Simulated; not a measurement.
The tantalum ion Ta4+, 69 electrons, occupied as [Xe] 4f14 5d1 (the NIST ground configuration). All-electron calculation, Dirac Kohn-Sham, OLYP, spin-unpolarised, spherical densities, point nucleus; open shells fill j = l - 1/2 first. Program: a radial shooting solver on a logarithmic mesh with Libxc functionals.

Radial electron density D(r) = 4 pi r^2 rho(r):

r (bohr),D(r) (e/bohr)
0.00092,6.517
0.001063,8.143
0.001227,10.14
0.001417,12.58
0.001637,15.55
0.00189,19.11
0.002183,23.36
0.002521,28.37
0.002911,34.18
0.003336,40.43
0.003852,47.84
0.004449,55.95
0.005138,64.57
0.005934,73.41
0.006853,82.02
0.007914,89.88
0.00914,96.38
0.01056,100.9
0.01219,103.1
0.01408,102.7
0.01626,100.1
0.01878,96.22
0.02169,92.65
0.02504,91.21
0.02892,93.53
0.0334,100.3
0.03858,110.8
0.04455,122.3
0.05145,130.8
0.05942,132.9
0.06808,127.6
0.07862,116.9
0.0908,106.5
0.1049,102.7
0.1211,107.8
0.1399,117.2
0.1615,121.7
0.1865,113.7
0.2154,94.35
0.2488,73.42
0.2873,62.15
0.3318,63.70
0.3832,70.85
0.4426,73.04
0.5111,65.38
0.5903,51.01
0.6817,36.46
0.7873,26.00
0.9093,19.79
1.05,15.77
1.213,12.16
1.389,8.687
1.605,5.325
1.853,2.812
2.14,1.294
2.472,0.5332
2.854,0.2002
3.297,0.06746
3.807,0.01932
4.397,0.004384
5.078,0.0007401

D(r) has 4 maxima, at r = 0.0128, 0.0575, 0.160, 0.425 bohr, and minima at 0.0248, 0.104, 0.301 bohr, inside which lie 2.02, 11.16, 29.86 electrons.

The calculation behind this took 0.25 s on one thread of Arm Neoverse N1. The host was shared, so the time is rough.
